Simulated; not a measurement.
**Isomers**

Structures of CH3BOS, closed shell, relaxed at PBE0-D4/def2-TZVP (vibrations not checked; lower isomers may exist, and structures with a doubtful reference or unclear bonds are left out). Program: an electronic-structure code. Basis: def2-TZVPP. Cores are frozen in the correlated methods. B3LYP uses VWN-RPA correlation.

(1) Rank them by CCSD(T) energy, lowest first, and give each one's height above the lowest. Links in brackets join atoms within 1.22 times the sum of their covalent radii (1.1 for two metals). (To be estimated.)
A.
CH₃BOS ([BH2]1[O][CH][S]1)
```
7
angstrom
B 0.7985 -0.3353 0.4524
O -0.3847 0.6262 0.6734
C -0.9240 0.4217 -0.4584
S -0.0490 -0.6730 -1.3562
H -1.8443 0.9385 -0.7313
H 1.8374 0.2464 0.3389
H 0.7282 -1.3052 1.1487
```
B.
a complex of BHS ([BH][S]) + CO + H₂
```
7
angstrom
B -0.9051 0.9973 0.5479
S -1.6994 -0.2825 1.0833
C 0.4299 -1.4969 -2.3992
O 0.6235 -0.4102 -2.1882
H 0.9709 0.7732 3.1541
H -0.3219 1.9381 0.1549
H 1.5475 1.2072 3.3460
```
C.
CH₃BOS ([SH][CH]1[BH][O]1)
```
7
angstrom
B -0.7443 0.6950 -0.2510
C 0.0469 -0.5130 0.2116
S 1.2459 -1.2833 -0.8134
O -1.3788 -0.4662 -0.2904
H -0.9562 1.8294 -0.5105
H 0.0771 -0.7980 1.2581
H 1.0599 -2.5518 -0.4043
```
D.
CH₃BOS ([BH2][O][CH][S])
```
7
angstrom
B -0.1374 1.0386 0.6263
O -0.6049 0.1804 -0.3322
C 0.0040 -0.9513 -0.7193
S 0.8253 -1.9592 0.2202
H 0.9900 0.9468 1.0024
H -0.9065 1.8756 0.9827
H -0.1704 -1.1309 -1.7801
```

(2) Do PBE-D4, r2SCAN-D4, PBE0-D4, B3LYP-D4, wB97M-V, HF, MP2 give the same order? (Judge from chemistry; the calculation decides.)

No T1 diagnostic of these runs exceeds 0.020. The restricted Hartree–Fock reference is unstable towards an unrestricted one at one or more of these structures.

For scale, one of the runs: CCSD(T)/def2-TZVPP, 177 basis functions, launched by `dft run in.yaml --threads 2 --pin off --events-out ev --progress --plain --max-ram 4352MiB`. Time: 42 s of wall clock on 2 CPU threads of an Arm Neoverse V2; the host was shared. Peak host memory: 1.6 GiB.

Answers

(1) Computed: A (0.00 kcal/mol), D (3.73 kcal/mol), C (15.38 kcal/mol), B (19.74 kcal/mol). Heights count from the lowest.

(2) By the calculation: Lowest first: HF D < A < B < C. The others agree with CCSD(T).
